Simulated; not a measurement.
Reactions of `FCCI`.

Calculated with an electronic-structure code (gas phase, PBE0-D4/def2-TZVP geometries, no zero-point term in ΔE). CCSD(T)/CBS is the MP2 limit (def2-TZVPP, def2-QZVPP) plus CCSD(T) − MP2 in def2-TZVPP, frozen cores. This one scheme is used for every species, atoms too. Functionals use def2-TZVPP. Open shells (•) are unrestricted, without spin–orbit coupling. Spin–orbit coupling would lower the free atoms: a little for C, F; strongly for I. Elements past krypton have def2 core potentials. For I outer-core shells are correlated without core-valence functions, so the limit isn't a true one: a few kJ/mol of doubt a bond, and 10 to 20 or more in all where bonds break to atoms. Each species was taken in one conformer, which may not be the lowest.

```csv
reaction,CCSD(T)/CBS(def2) (kJ/mol)
`FCCI` + CH₃OH → `COCI` + `CF`,40
`FCCI` → 2 C• + F• + 4 H• + I•,2838
`FCCI` → `FCI` + `[CH2]` (triplet),458
`FCCI` → `[CH2]F`• + `[CH2]I`•,?
`FCCI` + HCl → `FCCCl` + HI,25
`FCCI` → `CI` + `[CH]F`,375
`FCCI` + `FBS` → `FBSCF` + `CI`,21
`FCCI` + HCl → `ClCCI` + H–F,?
`FCCI` + HI → `ICCI` + H–F,?
`FCCI` + SiH₄ → `[SiH3]CI` + `CF`,-22
```

(1) Fill in the missing values. (Best estimate.)

Largest T1 diagnostic: 0.018, for `[CH]F`.

Answers

(1) The calculation gave: `FCCI` → `[CH2]F`• + `[CH2]I`•: +410.7 kJ/mol; `FCCI` + HCl → `ClCCI` + H–F: -27.9 kJ/mol; `FCCI` + HI → `ICCI` + H–F: -53.4 kJ/mol.

Wall times of runs on species here (2 to 9 atoms): PBE0-D4/def2-TZVPP single point (20 runs), 0.15 to 3.8 s each; MP2/def2-QZVPP single point (7 runs), 3.4 to 23 s each. They ran on 2 to 4 threads of various AMD EPYC, Arm Neoverse and Intel Xeon processors (where recorded). Some hosts were shared with other jobs. The program was a development build.
